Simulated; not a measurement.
At23+, configuration [Kr] 4d10 4f14 5s2 (the NIST ground configuration).

Method: Dirac Kohn-Sham, relativistic LDA (MacDonald-Vosko exchange, VWN5 correlation), spin-unpolarised, spherical densities, finite nucleus; Fermi nuclear charge, rms radius 5.5391 fm; computed with a radial shooting solver on a logarithmic mesh with Libxc functionals.

Energy parts (hartree):
| part | energy |
|---|---|
| total | -22646.2014 |
| kinetic | 26610.0025 |
| electron-nucleus | -56219.4082 |
| Hartree | 7293.8554 |
| exchange-correlation | -330.6511 |

Orbitals (lengths in bohr, moments of r in powers of bohr):
\begin{tabular}{lrrrrrr}
orbital & occ. & eigenvalue (hartree) & <r> & <1/r> & <r^2> & <r^4> \\ \hline
1s1/2 & 2 & -3511.438 & 0.01537 & 106.6 & 0.0003285 & 3.010e-07 \\
2s1/2 & 2 & -654.2563 & 0.06386 & 26.54 & 0.004895 & 0.00004232 \\
2p1/2 & 2 & -630.8055 & 0.05217 & 26.50 & 0.003421 & 0.00002468 \\
2p3/2 & 4 & -536.5835 & 0.06141 & 20.75 & 0.004592 & 0.00004137 \\
3s1/2 & 2 & -175.3689 & 0.1658 & 9.738 & 0.03159 & 0.001511 \\
3p1/2 & 2 & -164.6118 & 0.1563 & 9.656 & 0.02855 & 0.001296 \\
3p3/2 & 4 & -143.2973 & 0.1730 & 8.140 & 0.03477 & 0.001892 \\
3d3/2 & 4 & -125.6067 & 0.1497 & 8.050 & 0.02631 & 0.001219 \\
3d5/2 & 6 & -121.0862 & 0.1548 & 7.720 & 0.02798 & 0.001364 \\
4s1/2 & 2 & -56.70107 & 0.3622 & 4.180 & 0.1481 & 0.03145 \\
4p1/2 & 2 & -51.93733 & 0.3616 & 4.077 & 0.1488 & 0.03246 \\
4p3/2 & 4 & -46.51705 & 0.3953 & 3.555 & 0.1773 & 0.04576 \\
4d3/2 & 4 & -38.72241 & 0.3943 & 3.380 & 0.1789 & 0.04923 \\
4d5/2 & 6 & -37.69022 & 0.4045 & 3.266 & 0.1881 & 0.05419 \\
4f5/2 & 6 & -27.45207 & 0.3979 & 2.993 & 0.1852 & 0.06021 \\
4f7/2 & 8 & -27.19540 & 0.4028 & 2.952 & 0.1895 & 0.06287 \\
5s1/2 & 2 & -25.29365 & 0.7205 & 1.980 & 0.5778 & 0.4536 \\
5p1/2 & 0 & -23.36936 & 0.7411 & 1.903 & 0.6132 & 0.5152 \\
5p3/2 & 0 & -21.81951 & 0.7920 & 1.736 & 0.6998 & 0.6675 \\
6s1/2 & 0 & -14.50921 & 1.214 & 1.169 & 1.638 & 3.552 \\
\end{tabular}

The highest occupied level is 5s1/2 at -688.28 eV. Summed over all electrons, <r^2> = 7.498 bohr^2, which gives a Langevin (diamagnetic) susceptibility term of -5.94 x 10^-6 cm^3/mol.

The run behind this needed 0.1 s of wall time on one thread (processor not recorded).
